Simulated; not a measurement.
Ideal-gas functions of `S[SiH2][SnH3]` at 298.15 K and 1 bar, from a frequency run at PBE0-D4/def2-TZVP.

Molar mass 184.91 g/mol, point group C1 (symmetry number 1), electronic degeneracy 1, moments of inertia 56.064, 457.122, 497.345 u Å². Harmonic wavenumbers (cm⁻¹, unscaled): 68, 90, 185, 297, 314, 390, 473, 516, 623, 662, 726, 728, 763, 837, 926, 1931, 1935, 1947, 2203, 2231, 2707.

Use S(trans) = R[1.5 ln M + 2.5 ln T − 1.1517]; rotational temperatures θ = 24.2544 K / I; S(rot) = R[ln(√π/σ · √(T³/θAθBθC)) + 1.5]; for each mode x = 1.438777 ν̃/T, S = R[x/(eˣ − 1) − ln(1 − e⁻ˣ)] and H = RT x/(eˣ − 1); 1 cm⁻¹ = 0.0119627 kJ/mol; R = 8.31446 J/(mol·K).

Task: By hand: the entropy, in J/(mol·K).

Result: Translation 174.0. Rotation: θ = 0.4326, 0.0531, 0.0488 K, giving 116.5. Vibration, mode by mode: 17.62, 15.31, 9.53, 6.00, 5.61, 4.18, 3.05, 2.59, 1.72, 1.48, 1.16, 1.15, 1.00, 0.75, 0.53, 0.01, 0.01, 0.01, 0.00, 0.00, 0.00, in all 71.7. Electronic 0.0. Sum 362.2 J/(mol·K).

Task: By hand: H − E and G − E in kJ/mol, counted from the electronic energy.

Result: Zero-point energy ½ × 20552 × 0.0119627 = 122.9; thermal vibration 11.6; translation, rotation and pV give 4 RT = 9.9. H − E = 144.4 kJ/mol, and G − E = 144.4 − 298.15 × 362.2/1000 = 36.4 kJ/mol.

Vibration gives 20 % of the entropy, 32.9 J/(mol·K) of it from the modes under 150 cm⁻¹: soft modes count most, and the harmonic formula is weakest for them. The sum counts one conformer and one mirror image; others add a mixing term.

Wall times of runs on this molecule (9 atoms): PBE0-D4/def2-TZVP relaxation, 57 s; PBE0-D4/def2-TZVP vibrational analysis, 2.7 min. They ran on 2 threads of Arm Neoverse V1. The hosts were shared, so the times are rough. The program was a development build.
